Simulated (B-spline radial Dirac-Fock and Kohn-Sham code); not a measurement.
## Auger decay of the 3p3/2 hole in Ds⁵⁺

System: Ds⁵⁺ in the configuration [Rn] 5f14 6d5 (predicted ground configuration).

The computed values come from a radial B-spline solver: independent-particle rates on relativistic LDA orbitals of the hole state (multipoles up to L = 3, Coulomb Auger matrix elements, transition energies from Dirac-Fock). Kinetic energies are configuration averages from the vacuum level; the two-hole energies are estimated from single-hole states.

```tsv
transition	kinetic energy (eV)	width (meV)	share (%)
M3-M5N6	95.13	3740	25.5
M3-M5N7	130.1	4280	29.2
M3-M5O1	340.6	413	2.8
M3-M5O2	448.7	482	3.3
M3-M5O3	638.2	360	2.5
M3-M5O6	1017.3	315	2.1
M3-M5O7	1023.4	356	2.4
M3-N3N5	3576.4	309	2.1
M3-N3N7	4096.3	280	1.9
M3-N6N7	5069.8	304	2.1
```

Coster-Kronig rates are the weakest part of this model and often come out 1.5 to 2.5 times too large. The listed channels hold 74 % of the non-radiative rate. Summed by principal shells, of 14.7 eV in all: MMN 54.7 %, MMO 17.9 %, MNN 17.7 %, MNO 6.0 %, MMP 2.4 %, MNP 0.6 %.
